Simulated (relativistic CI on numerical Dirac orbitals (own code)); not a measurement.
## Fm²⁺: 5f valence photoemission

Computed with this model: Dirac-Coulomb-Breit CI, KLI orbitals optimised for each configuration, model QED (radiative potential, 1s self-energy scaled to tabulated hydrogen-like ionisation energies), valence Slater integrals scaled by 0.8, multiplet model of photoemission in the sudden approximation; configurations [Rn] 5f12 → [Rn] 5f11; 80 K; Lorentzian 0.14 eV and Gaussian 0.3 eV FWHM. Energies are those of the free ion, without screening or charge transfer. The energies are binding energies and can lie tens of eV above those of solids. S is read from ⟨S²⟩ = S(S + 1).

Field parameters in Wybourne normalisation; cubic f-shell fields have B⁴₄ = √(5/14) B⁴₀ and B⁶₄ = −√(7/2) B⁶₀. The field is a parameter set, without covalency.

free ion: ground-state S = 0.98, centroid 23.47 eV. Peaks (eV, height): 21.1 (100), 22.5 (66), 23.9 (47), 24.4 (78), 25.1 (20), 25.7 (72).

C2v, B20 = -820, B22 = 490, B40 = -1030, B42 = 710, B44 = -750, B60 = -610, B62 = 90, B64 = -380, B66 = -860 cm⁻¹: ground-state S = 0.98, centroid 23.47 eV. Peaks (eV, height): 21.2 (100), 22.5 (66), 23.9 (50), 24.4 (75), 25.2 (20), 25.7 (72).

D4h, B20 = 2830, B40 = -970, B44 = -1450, B60 = -570, B64 = 620 cm⁻¹: ground-state S = 0.98, centroid 23.48 eV. Peaks (eV, height): 21.2 (100), 22.6 (61), 23.9 (49), 24.4 (67), 25.7 (66).

Oh, B40 = -3640, B60 = 660 cm⁻¹: ground-state S = 0.98, centroid 23.48 eV. Peaks (eV, height): 21.2 (100), 22.5 (65), 23.9 (49), 24.4 (72), 25.2 (19), 25.8 (68).

Strongest unbroadened transitions for D4h, B20 = 2830, B40 = -970, B44 = -1450, B60 = -570, B64 = 620 cm⁻¹:

| Energy (eV) | Relative strength |
| --- | --- |
| 21.17 | 58.3 |
| 21.18 | 56.9 |
| 21.21 | 32.0 |
| 21.22 | 100.0 |
| 22.30 | 29.4 |
| 22.31 | 31.8 |
| 22.55 | 46.4 |
| 22.57 | 24.2 |
| 22.77 | 40.5 |
| 22.80 | 36.8 |
| 23.96 | 40.0 |
| 23.97 | 36.1 |
| 24.39 | 51.6 |
| 24.44 | 35.9 |
| 24.47 | 25.1 |
| 24.66 | 36.8 |
| 25.73 | 63.8 |
| 25.74 | 27.2 |
